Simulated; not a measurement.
Values are calculated unless marked as measured or tabulated.
All-electron atom: Bh in [Rn] 5f14 6d5 7s2.

Code: a radial shooting solver on a logarithmic mesh with Libxc functionals. Model: Dirac Kohn-Sham, LDA (Slater exchange, Perdew-Wang correlation), spin-unpolarised, spherical densities, finite nucleus; open shells are shared between the two j in proportion to 2j + 1; Fermi nuclear charge, rms radius 5.97 fm.

Energy parts (hartree):
total: -41772.6419
kinetic: 56808.4160
electron-nucleus: -113103.5980
Hartree: 15143.0426
exchange-correlation: -620.5026

Orbitals (lengths in bohr, moments of r in powers of bohr):
[
 {"orbital": "1s1/2", "occ.": "2", "eigenvalue (hartree)": "-6215.313", "<r^2>": "0.0001654", "<r^4>": "8.355e-08", "<r>": "0.01071"},
 {"orbital": "2s1/2", "occ.": "2", "eigenvalue (hartree)": "-1235.178", "<r^2>": "0.002369", "<r^4>": "0.00001035", "<r>": "0.04397"},
 {"orbital": "2p1/2", "occ.": "2", "eigenvalue (hartree)": "-1200.985", "<r^2>": "0.001556", "<r^4>": "5.535e-06", "<r>": "0.03456"},
 {"orbital": "2p3/2", "occ.": "4", "eigenvalue (hartree)": "-892.9730", "<r^2>": "0.002705", "<r^4>": "0.00001446", "<r>": "0.04706"},
 {"orbital": "3s1/2", "occ.": "2", "eigenvalue (hartree)": "-326.3540", "<r^2>": "0.01553", "<r^4>": "0.0003701", "<r>": "0.1158"},
 {"orbital": "3p1/2", "occ.": "2", "eigenvalue (hartree)": "-309.8481", "<r^2>": "0.01365", "<r^4>": "0.0003019", "<r>": "0.1075"},
 {"orbital": "3p3/2", "occ.": "4", "eigenvalue (hartree)": "-236.1719", "<r^2>": "0.01963", "<r^4>": "0.0006038", "<r>": "0.1298"},
 {"orbital": "3d3/2", "occ.": "4", "eigenvalue (hartree)": "-210.1469", "<r^2>": "0.01444", "<r^4>": "0.0003670", "<r>": "0.1109"},
 {"orbital": "3d5/2", "occ.": "6", "eigenvalue (hartree)": "-196.8358", "<r^2>": "0.01597", "<r^4>": "0.0004403", "<r>": "0.1171"},
 {"orbital": "4s1/2", "occ.": "2", "eigenvalue (hartree)": "-90.47972", "<r^2>": "0.07015", "<r^4>": "0.007041", "<r>": "0.2488"},
 {"orbital": "4p1/2", "occ.": "2", "eigenvalue (hartree)": "-82.54241", "<r^2>": "0.06841", "<r^4>": "0.006854", "<r>": "0.2447"},
 {"orbital": "4p3/2", "occ.": "4", "eigenvalue (hartree)": "-61.93911", "<r^2>": "0.09308", "<r^4>": "0.01253", "<r>": "0.2862"},
 {"orbital": "4d3/2", "occ.": "4", "eigenvalue (hartree)": "-49.47497", "<r^2>": "0.08914", "<r^4>": "0.01210", "<r>": "0.2782"},
 {"orbital": "4d5/2", "occ.": "6", "eigenvalue (hartree)": "-45.99020", "<r^2>": "0.09634", "<r^4>": "0.01406", "<r>": "0.2895"},
 {"orbital": "4f5/2", "occ.": "6", "eigenvalue (hartree)": "-29.57126", "<r^2>": "0.08411", "<r^4>": "0.01205", "<r>": "0.2696"},
 {"orbital": "4f7/2", "occ.": "8", "eigenvalue (hartree)": "-28.56640", "<r^2>": "0.08732", "<r^4>": "0.01292", "<r>": "0.2750"},
 {"orbital": "5s1/2", "occ.": "2", "eigenvalue (hartree)": "-22.18441", "<r^2>": "0.2766", "<r^4>": "0.1065", "<r>": "0.4970"},
 {"orbital": "5p1/2", "occ.": "2", "eigenvalue (hartree)": "-18.73477", "<r^2>": "0.2897", "<r^4>": "0.1187", "<r>": "0.5075"},
 {"orbital": "5p3/2", "occ.": "4", "eigenvalue (hartree)": "-13.03800", "<r^2>": "0.3936", "<r^4>": "0.2193", "<r>": "0.5920"},
 {"orbital": "5d3/2", "occ.": "4", "eigenvalue (hartree)": "-7.99675", "<r^2>": "0.4568", "<r^4>": "0.3091", "<r>": "0.6344"},
 {"orbital": "5d5/2", "occ.": "6", "eigenvalue (hartree)": "-7.17210", "<r^2>": "0.4964", "<r^4>": "0.3658", "<r>": "0.6614"},
 {"orbital": "6s1/2", "occ.": "2", "eigenvalue (hartree)": "-3.56448", "<r^2>": "1.244", "<r^4>": "2.200", "<r>": "1.056"},
 {"orbital": "6p1/2", "occ.": "2", "eigenvalue (hartree)": "-2.42408", "<r^2>": "1.475", "<r^4>": "3.187", "<r>": "1.146"},
 {"orbital": "6p3/2", "occ.": "4", "eigenvalue (hartree)": "-1.40329", "<r^2>": "2.219", "<r^4>": "7.392", "<r>": "1.404"},
 {"orbital": "5f5/2", "occ.": "6", "eigenvalue (hartree)": "-1.39693", "<r^2>": "0.7982", "<r^4>": "1.157", "<r>": "0.8221"},
 {"orbital": "5f7/2", "occ.": "8", "eigenvalue (hartree)": "-1.24644", "<r^2>": "0.8441", "<r^4>": "1.309", "<r>": "0.8445"},
 {"orbital": "7s1/2", "occ.": "2", "eigenvalue (hartree)": "-0.27591", "<r^2>": "9.423", "<r^4>": "140.4", "<r>": "2.881"},
 {"orbital": "6d3/2", "occ.": "2", "eigenvalue (hartree)": "-0.21045", "<r^2>": "5.193", "<r^4>": "52.34", "<r>": "2.090"},
 {"orbital": "6d5/2", "occ.": "3", "eigenvalue (hartree)": "-0.14938", "<r^2>": "6.371", "<r^4>": "82.45", "<r>": "2.302"},
 {"orbital": "7p1/2", "occ.": "0", "eigenvalue (hartree)": "-0.09318", "<r^2>": "17.09", "<r^4>": "513.3", "<r>": "3.834"},
 {"orbital": "7p3/2", "occ.": "0", "eigenvalue (hartree)": "-0.03650", "<r^2>": "32.09", "<r^4>": "1931", "<r>": "5.220"}
]

The highest occupied level is 6d5/2 at -4.065 eV. The density falls to 0.001 e/bohr^3 at r = 4.73 bohr.

The calculation behind this took 0.23 s of wall time on one thread (processor not recorded).
